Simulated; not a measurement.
`C=[CH][Al]([F])[F]` + `N=C=O` → `O=C=[N][Al]([F])[F]` + `C=C` at 298.15 K and 1 bar (ligand exchange at the Al–C bond).

Program: an electronic-structure code. Geometries: PBE0-D4/def2-TZVP. ΔE: electronic, gas phase. CCSD(T)/CBS adds triple-zeta CCSD(T) − MP2 to the extrapolated MP2 energy (def2 sets, frozen cores). This one scheme is used for every species. One conformer a species, not always the lowest.

```csv
species,CCSD(T)/CBS energy (Eh),H − E (kJ/mol),S (J/(mol·K))
`C=[CH][Al]([F])[F]`,-519.65388,143.4,334.0
`N=C=O`,-168.51995,67.5,238.3
`O=C=[N][Al]([F])[F]`,-609.73954,70.1,346.9
`C=C`,-78.48111,144.6,218.9
```

H − E and S are ideal-gas, rigid-rotor, harmonic terms from PBE0-D4/def2-TZVP, for one conformer and one mirror image of each species. 1 Eh = 2625.50 kJ/mol, R = 8.31446 J/(mol·K).

Problem. By hand: ΔE, ΔH, ΔS and ΔG.

Solution. ΔE = (-609.73954) + (-78.48111) − (-519.65388) − (-168.51995) = -0.04682 Eh = -122.9 kJ/mol. Δ(H − E) = 70.1 + 144.6 − 143.4 − 67.5 = 3.8, so ΔH = -119.1 kJ/mol. ΔS = 346.9 + 218.9 − 334.0 − 238.3 = -6.5 J/(mol·K). ΔG = -119.1 − 298.15 × (-6.5)/1000 = -117.2 kJ/mol.

Problem. By hand: the equilibrium constant, and the temperature at which ΔG would vanish if ΔH and ΔS stayed fixed.

Solution. log₁₀ K = −ΔG/(RT ln 10) = 20.5. ΔG = 0 at ΔH/ΔS = 18323 K, far beyond where these terms or the molecules hold.

The number of gas molecules stays the same, so ΔS is small and ΔH decides. A doubt of 5 kJ/mol in ΔE shifts log₁₀ K by 0.9 here. Other conformers and mirror images would add mixing entropy, several J/(mol·K) or more a flexible species. Modes under 60 cm⁻¹, often nearly free rotors, make the harmonic entropy too high. These are equilibria of isolated gas molecules and say nothing of rates. Largest T1 diagnostic: 0.018 (customary marks: 0.02 for closed shells, 0.045 for open ones).

Wall-clock times of runs on species here (4 to 8 atoms): PBE0-D4/def2-TZVP relaxation (4 runs), 2.9 to 29 s each; PBE0-D4/def2-TZVP vibrational analysis (4 runs), 12 s to 2.5 min each. They ran on 2 threads of AMD EPYC 7R13 (where recorded). Some hosts were shared with other jobs. The program was a development build.
